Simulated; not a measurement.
Reactions of CH$_{7}$BO$_{2}$Si, SMILES `OCOB[SiH3]`.

Isolated molecules relaxed with PBE0-D4/def2-TZVP; ΔE leaves out vibrations. CCSD(T)/CBS is the MP2 limit (def2-TZVPP, def2-QZVPP) plus CCSD(T) − MP2 in def2-TZVPP, frozen cores. This one scheme is used for every species. DFT in def2-TZVPP. For As, Sc outer-core shells are correlated without core-valence functions, which leaves a few kJ/mol of doubt a bond. Scalar relativity is left out up to krypton. Each species was taken in one conformer, which may not be the lowest. Close contacts that the SMILES don't draw, and that count in the energies: Al···F 1.96 Å in `F[CH](F)[AlH2]`; Al···F 1.99 Å in `F[CH](F)[AlH][SiH3]`.

```json
{"reaction": "`OCOB[SiH3]` + `F[CH](F)[AlH2]` → `F[CH](F)[AlH][SiH3]` + `BOCO`", "B2PLYP (eV)": "-0.33", "r2SCAN-D4 (eV)": "-0.31", "PBE0-D4 (eV)": "-0.35"}
{"reaction": "`OCOB[SiH3]` + H₂ → `COB[SiH3]` + H₂O", "B2PLYP (eV)": "-0.83", "r2SCAN-D4 (eV)": "-0.71", "PBE0-D4 (eV)": "-0.77"}
{"reaction": "`OCOB[SiH3]` + `[NH2][Sc]([OH])[O][SiH3]` → `[NH2][Sc]([O][SiH3])[O][SiH3]` + `BOCO`", "B2PLYP (eV)": "-1.47", "r2SCAN-D4 (eV)": "-1.34", "PBE0-D4 (eV)": "-1.25"}
{"reaction": "`OCOB[SiH3]` + `[SiH3][CH2][AlH][SiH3]` → `[SiH3][BH][AlH][SiH3]` + `OCOC[SiH3]`", "B2PLYP (eV)": "2.73", "r2SCAN-D4 (eV)": "2.69", "PBE0-D4 (eV)": "2.63"}
{"reaction": "`OCOB[SiH3]` + `[SiH3]Cl` → `[SiH3]B[SiH2]Cl` + `OCO`", "B2PLYP (eV)": "1.57", "r2SCAN-D4 (eV)": "1.51", "PBE0-D4 (eV)": "1.43"}
{"reaction": "`OCOB[SiH3]` + `[AsH3]` → `[SiH3][AsH2]` + `BOCO`", "B2PLYP (eV)": "-0.58", "r2SCAN-D4 (eV)": "-0.53", "PBE0-D4 (eV)": "-0.54"}
{"reaction": "`OCOB[SiH3]` + `C1=NC1` → `BOCO` + `[SiH3]C1C=N1`", "B2PLYP (eV)": "-0.18", "r2SCAN-D4 (eV)": "-0.10", "PBE0-D4 (eV)": "-0.07"}
{"reaction": "`OCOB[SiH3]` + `C[SiH2]F` → `C[SiH](F)B[SiH3]` + `OCO`", "B2PLYP (eV)": "1.64", "r2SCAN-D4 (eV)": "1.56", "PBE0-D4 (eV)": "1.49"}
```

(1) Give the CCSD(T)/CBS values in the same order. (Best estimate.)

Largest T1 diagnostic: 0.015, for `[NH2][Sc]([OH])[O][SiH3]`.

Results:

(1) The program gave: -0.30, -0.83, -1.42, 2.73, 1.51, -0.56, -0.15, 1.58 eV.

Wall times of runs on species here (2 to 14 atoms): PBE0-D4/def2-TZVPP single point (21 runs), 0.05 to 6.5 s each on 2 to 4 threads, plus one NVIDIA H100 GPU for 2 of the runs; PBE0-D4/def2-TZVP vibrational analysis (16 runs), 0.15 s to 5.2 min each on 2 to 4 threads, plus one NVIDIA H100 GPU for 2 of the runs. They ran on various AMD EPYC, Arm Neoverse and Intel Xeon processors (where recorded). Some hosts and some GPUs were shared with other jobs. The program was a development build.
